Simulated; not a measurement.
## Worked example: C3H2ClF3 + C3H6 → C3H3F3 + C3H5Cl

Gas-phase species: C3H2ClF3 `F/C(Cl)=C\C(F)F`, singlet; C3H6 (propene) `C=CC`, singlet; C3H3F3 `F/C=C/C(F)F`, singlet; C3H5Cl `C/C=C/Cl`, singlet. The partners trade Cl for H; both sit on C, so the bond types are kept.

Shapes, held fixed at every level: PBE0-D4/def2-TZVP. Flexible molecules stand in one conformer, not always the lowest. Programs: an electronic-structure code. The zero-point and thermal change to 298 K, harmonic and unscaled (PBE0-D4/def2-TZVP), is +1.3 kJ/mol.

At CCSD(T)/CBS estimate; 1 Eh = 2625.50 kJ/mol:

| species | energy (Eh) |
| --- | --- |
| C3H2ClF3 | -874.473241 |
| C3H6 | -117.746103 |
| C3H3F3 | -415.299309 |
| C3H5Cl | -576.923020 |

Problem. Work out ΔH(298 K) of the reaction at this level.

Solution. 
1. Products less reactants: (-415.299309) + (-576.923020) − [(-874.473241) + (-117.746103)] = -0.002985 Eh = -7.8 kJ/mol.
2. With the thermal change: -7.8 + (+1.3) = -6.5 kJ/mol.

Other levels give -12.5 (HF/def2-TZVPP) to -1.6 kJ/mol (MP2/def2-SVP). No measured value is set beside it here. The CBS estimate extrapolates MP2 from def2-TZVPP and def2-QZVPP and adds CCSD(T) − MP2 in the triple-zeta set, cores frozen.

Time and hardware: 32 timed runs behind this (inputs of 9 atoms) took 0.85 s to 5.4 min of wall time each (median 3.8 s), on 2 to 4 threads of Arm Neoverse V2 or Intel Xeon Platinum 8488C (where recorded). Some hosts were shared, so the times are rough. The program was a development build.
